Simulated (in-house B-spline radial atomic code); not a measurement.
Configurations of the neptunium ion Np²⁺, with energies counted from [Rn] 5f5. All numbers are computed (Dirac-Hartree-Fock, average of configuration; Fermi nucleus of rms radius 5.74355 fm) with a B-spline radial code for spherical atoms, not measured. Energies include first-order Breit, QED and recoil terms.

Occupations are held fixed; configurations that lie above the ionisation limit could autoionise.

| configuration | E - E(ref) (eV) | highest orbital | its <r> (bohr) |
| --- | --- | --- | --- |
| [Rn] 5f4 7p1 | 3.9512 | 7p3/2 | 4.644 |
| [Rn] 5f4 8p1 | 9.9155 | 8p3/2 | 8.344 |
| [Rn] 5f4 9p1 | 12.564 | 9p3/2 | 13.02 |
| [Rn] 5f4 10s1 | 13.5 | 10s1/2 | 16.29 |
| [Rn] 5f4 9d1 | 13.709 | 9d5/2 | 16.39 |
| [Xe] 4f14 5d10 5f5 6s2 6p5 7d1 | 31.607 | 7d5/2 | 6.586 |
| [Xe] 4f14 5d10 5f5 6s2 6p5 9d1 | 36.423 | 9d5/2 | 16.47 |
| [Xe] 4f14 5d9 5f5 6s2 6p6 6g1 | 119.57 | 6g7/2 | 14.61 |

Task: Order these further configurations by energy, lowest first.
A. [Xe] 4f14 5d9 5f5 6s2 6p6 7g1
B. [Xe] 4f14 5d10 5f5 6s2 6p5 8d1
C. [Xe] 4f14 5d9 5f5 6s2 6p6 10p1
D. [Xe] 4f14 5d9 5f5 5g1 6s2 6p6
E. [Xe] 4f14 5d9 5f5 6s2 6p6 7p1

Result: B (34.785 eV), E (109.59 eV), D (118.07 eV), C (119.69 eV), A (120.47 eV).

Task: How far above the reference does [Xe] 4f14 5d9 5f5 6s2 6p6 8p1 lie?

Result: 115.59 eV; its least bound orbital is 8p3/2 with <r> = 8.316 bohr.

Task: How far above the reference does [Xe] 4f14 5d10 5f5 5g1 6s2 6p5 lie?

Result: 35.069 eV; its least bound orbital is 5g7/2 with <r> = 9.133 bohr.

Task: How far above the reference does [Xe] 4f14 5d10 5f5 6s2 6p5 6g1 lie?

Result: 36.566 eV; its least bound orbital is 6g7/2 with <r> = 14.61 bohr.

Cost: 18 timed runs behind this took 2 to 8.4 s of wall time each (median 2.3 s), on one thread (processor not recorded).
